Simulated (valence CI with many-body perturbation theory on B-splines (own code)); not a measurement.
Values are calculated unless marked as measured or tabulated.
## Hyperfine factors and g values of Cf⁵⁹⁺

Method: relativistic CI+MBPT: three valence electrons over a frozen Dirac-Fock core [Kr], radial functions for each j: 9 s, 9 p, 10 d, 8 f, 5 g, 3 h, 1 i, with the one-electron correlation potential Σ1, the two-electron term Σ2, the three-electron term Σ3, Breit, model QED; selected CI, second order for the rest (own B-spline code, finite nucleus).

The last digits are not significant, and no measured levels were compared; by estimate large intervals hold to a few tenths of a per cent, small ones and those within an open d or f shell to about a per cent. The list stops below the first excitations out of the core. Only levels of the ground parity were solved; by the run's estimate the other parity begins above the list, which can be wrong where configurations are misplaced.

A/g_I is the dipole constant over the nuclear g factor μ/I (μ in nuclear magnetons, uniformly magnetised nucleus), B/Q the quadrupole constant per barn. Both hold the static response of the core; the bare values leave it out. Large factors of s and p1/2 electrons are usually good to 5 to 10 %; those of open d and f shells near neutrality can be off by tens of per cent, and small factors of p3/2, d and f electrons come from cancelling terms and can be off by a factor of two or in sign, in half-filled shells by more. B is blank for J = 1/2, where it vanishes, and for nearly pure S terms. Energies count from the lowest level.

Levels are named by their leading jj configuration (3d3/2^4 stands for four electrons in 3d with j = 3/2), which in mixed levels can hold well under half, so a name can repeat and another be missing. Letters in brackets count levels of one name in rising energy.

```
                    Level  E (cm⁻¹)      g  A/g_I (MHz)  A/g_I bare  B/Q (MHz/b)  B/Q bare
          (4d3/2^3) J=3/2         0  0.755        90100       88200       -66600    -64700
(4d3/2^2 4d5/2) J=5/2 [a]    616700  1.060        49500       49600       -36300    -35400
    (4d3/2^2 4d5/2) J=3/2    641900  1.152        39000       39800        -8270     -7980
    (4d3/2^2 4d5/2) J=9/2    665490  1.023        56900       56800        69400     66800
    (4d3/2^2 4d5/2) J=7/2    667820  1.029        55200       55100        29000     27900
    (4d3/2^2 4d5/2) J=1/2    668500  1.773       -46500      -41500                       
(4d3/2^2 4d5/2) J=5/2 [b]    781500  1.201        32900       34000       111000    107000
(4d3/2 4d5/2^2) J=7/2 [a]   1273900  1.139        37700       38400       -14300    -14000
    (4d3/2 4d5/2^2) J=9/2   1299700  1.128        41400       42000        14300     13400
(4d3/2 4d5/2^2) J=3/2 [a]   1319000  1.093        47800       48200       -59700    -57800
    (4d3/2 4d5/2^2) J=1/2   1333800  1.547       -24600      -21300                       
(4d3/2 4d5/2^2) J=5/2 [a]   1334500  1.334         8570       10500        65500     63300
   (4d3/2 4d5/2^2) J=11/2   1343700  1.082        47400       47700       127000    123000
(4d3/2 4d5/2^2) J=7/2 [b]   1382300  1.074        49600       49900        26600     26000
(4d3/2 4d5/2^2) J=5/2 [b]   1384200  1.070        51600       51800       -23300    -22500
(4d3/2 4d5/2^2) J=3/2 [b]   1479300  0.848        83200       81900        86200     83400
```

The run behind this took 41 s of wall time on one thread of Intel Xeon 6975P-C (Granite Rapids). The host was shared, so the time is rough.
